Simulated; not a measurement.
The numbers below are computed, except where a source is named.
Species: Pu+. Configuration: [Rn] 5f6 7s1 (the NIST ground configuration).

Code: a radial shooting solver on a logarithmic mesh with Libxc functionals. Model: non-relativistic Kohn-Sham, PBE, spin-polarised, spherical densities, point nucleus; open shells are filled with parallel spins first (spin-orbit coupling, left out, can overturn this in heavy ions); relativity is left out, which matters for an element this heavy.

Energy parts (hartree):
| part | energy |
|---|---|
| total | -27012.9258 |
| kinetic | 27007.6128 |
| electron-nucleus | -64074.4558 |
| Hartree | 10505.0322 |
| exchange-correlation | -451.1150 |

Orbitals (lengths in bohr, moments of r in powers of bohr; <r^-3> diverges for s and p1/2; r(90%) holds 90 % of the orbital's charge):
| orbital | occ. | eigenvalue (hartree) | <r^-3> | r(90%) | <r> |
|---|---|---|---|---|---|
| 1s up | 1 | -3860.474 | - | 0.0286 | 0.01608 |
| 1s down | 1 | -3860.474 | - | 0.0286 | 0.01608 |
| 2s up | 1 | -672.4539 | - | 0.103 | 0.06726 |
| 2s down | 1 | -672.4518 | - | 0.103 | 0.06726 |
| 2p up | 3 | -651.0799 | 30090 | 0.0914 | 0.05670 |
| 2p down | 3 | -651.0788 | 30090 | 0.0914 | 0.05670 |
| 3s up | 1 | -170.6370 | - | 0.243 | 0.1672 |
| 3s down | 1 | -170.6054 | - | 0.243 | 0.1672 |
| 3p up | 3 | -160.1343 | 6842 | 0.235 | 0.1585 |
| 3p down | 3 | -160.1054 | 6843 | 0.235 | 0.1585 |
| 3d up | 5 | -140.5132 | 1248 | 0.211 | 0.1372 |
| 3d down | 5 | -140.4922 | 1248 | 0.211 | 0.1372 |
| 4s up | 1 | -43.51349 | - | 0.505 | 0.3555 |
| 4s down | 1 | -43.50188 | - | 0.505 | 0.3554 |
| 4p up | 3 | -38.63054 | 1784 | 0.510 | 0.3545 |
| 4p down | 3 | -38.61805 | 1783 | 0.509 | 0.3545 |
| 4d up | 5 | -29.51834 | 299.4 | 0.515 | 0.3499 |
| 4d down | 5 | -29.50309 | 299.4 | 0.515 | 0.3498 |
| 4f up | 7 | -16.86870 | 77.91 | 0.516 | 0.3351 |
| 4f down | 7 | -16.84417 | 77.90 | 0.515 | 0.3350 |
| 5s up | 1 | -9.57663 | - | 1.03 | 0.7314 |
| 5s down | 1 | -9.46504 | - | 1.03 | 0.7293 |
| 5p up | 3 | -7.66722 | 429.0 | 1.08 | 0.7615 |
| 5p down | 3 | -7.54907 | 433.2 | 1.08 | 0.7592 |
| 5d up | 5 | -4.32238 | 59.99 | 1.23 | 0.8443 |
| 5d down | 5 | -4.19137 | 60.71 | 1.22 | 0.8416 |
| 6s up | 1 | -1.52886 | - | 2.34 | 1.647 |
| 6s down | 1 | -1.43239 | - | 2.39 | 1.673 |
| 6p up | 3 | -1.00572 | 65.48 | 2.69 | 1.860 |
| 6p down | 3 | -0.92740 | 60.78 | 2.75 | 1.899 |
| 5f up | 6 | -0.55689 | 7.806 | 1.97 | 1.237 |
| 5f down | 0 | -0.42705 | 7.575 | 2.07 | 1.279 |
| 7s up | 1 | -0.28950 | - | 6.19 | 4.315 |

The highest occupied level is 7s up at -7.878 eV. The configuration is held as typed, so some empty levels lie below it. The density falls to 0.001 e/bohr^3 at r = 4.71 bohr. Virial ratio -V/T = 2.00020.

Cost: the run behind this took 0.28 s of wall time on one thread (processor not recorded).
